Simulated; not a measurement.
Correlation energies from several functionals, in hartree. Species: Sn3+ [Kr] 4d10 5s1; Ac21+ [Xe] 4f14. Method: non-relativistic Kohn-Sham, exchange-only B88, spin-polarised, spherical densities, point nucleus; computed with a radial shooting solver on a logarithmic mesh with Libxc functionals. Every spin shell is full or empty, so the densities are truly spherical. Functionals are evaluated on that one density, not self-consistently.

functional     Sn3+    Ac21+
PW92        -4.6196  -7.9200
VWN5        -4.6401  -7.9502
PZ          -4.6173  -7.9356
Wigner      -2.5169  -3.7546
LYP         -2.4344  -3.9077
P86         -2.9031  -5.0873
PW91        -2.7759  -4.8388
AM05        -4.3070  -7.4722
revTPSS     -2.5944  -4.4865
SCAN        -2.5526  -4.4881
r2SCAN      -2.5665  -4.5025
B95         -3.1431  -5.8019
Tao-Mo      -2.4804  -4.3668

Time and hardware: of two timed runs behind this, the shorter needed 0.3 s of wall time and the longer 0.34 s, on one thread (processor not recorded).
